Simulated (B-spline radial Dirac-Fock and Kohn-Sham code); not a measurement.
Magnetic form factor of the 3d shell of Ac⁶⁸⁺

System: the Ac⁶⁸⁺ ion in the configuration [Ar] 3d3.

These are calculated numbers from a radial finite-basis atomic code; the model is Dirac-Fock orbitals of the configuration average with a finite nucleus. ⟨j_K⟩ is the integral of the 3d radial density with the spherical Bessel function j_K(4πsr), s = sin θ/λ.

```
s (Å⁻¹)    ⟨j0⟩    ⟨j2⟩    ⟨j4⟩
      0  1.0000  0.0000  0.0000
   0.05  0.9996  0.0002  0.0000
    0.1  0.9985  0.0006  0.0000
   0.15  0.9966  0.0014  0.0000
    0.2  0.9940  0.0024  0.0000
   0.25  0.9906  0.0038  0.0000
    0.3  0.9864  0.0054  0.0000
   0.35  0.9816  0.0073  0.0000
    0.4  0.9760  0.0095  0.0000
   0.45  0.9698  0.0120  0.0001
    0.5  0.9628  0.0148  0.0001
    0.6  0.9469  0.0210  0.0002
    0.7  0.9284  0.0282  0.0003
    0.8  0.9075  0.0362  0.0006
    0.9  0.8844  0.0450  0.0009
      1  0.8593  0.0545  0.0013
    1.1  0.8323  0.0645  0.0019
    1.2  0.8037  0.0749  0.0026
    1.4  0.7427  0.0965  0.0046
    1.6  0.6778  0.1184  0.0074
```

Radial moments of the shell: ⟨r²⟩ = 0.02057, ⟨r⁴⟩ = 0.0007058, ⟨r⁶⟩ = 3.637e-05 in powers of bohr.
